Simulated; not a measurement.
Reactions of `N#CC=CF`.

Gas-phase electronic energies from the program, PBE0-D4/def2-TZVP geometries. CCSD(T)/CBS is the MP2 limit (def2-TZVPP, def2-QZVPP) plus CCSD(T) − MP2 in def2-TZVPP, frozen cores. This one scheme is used for every species. Double bonds are as drawn, so ΔE can hold a change between cis and trans. Functionals use def2-TZVPP. For Br outer-core shells are correlated without core-valence functions, which leaves a few kJ/mol of doubt a bond. Scalar relativity is left out up to krypton. Each species was taken in one conformer, which may not be the lowest.

| reaction | PBE-D4 (kJ/mol) |
| --- | --- |
| `N#C/C=C/F` + `C[SiH](N)N` → `C[SiH](N)NC#N` + `C=CF` | 16 |
| `N#C/C=C/F` + acetylene → `C#CC#N` + `C=CF` | -9 |
| `N#C/C=C/F` + HBr → `F/C=C/Br` + `C#N` | 66 |
| `N#C/C=C/F` + CH₃OH → `CO/C=C/F` + `C#N` | 65 |

Problem. Give the CCSD(T)/CBS values in the same order. (Estimate.)

Solution. The calculation gave: 21, 2, 56, 60 kJ/mol.

Largest T1 diagnostic: 0.015, for `C#CC#N`.

Wall-clock times of runs on species here: PBE0-D4/def2-TZVP vibrational analysis (9 runs), 3.5 s to 1.9 min each. They ran on 2 to 4 threads of various AMD EPYC and Arm Neoverse processors (where recorded). Some shared hosts; development build.
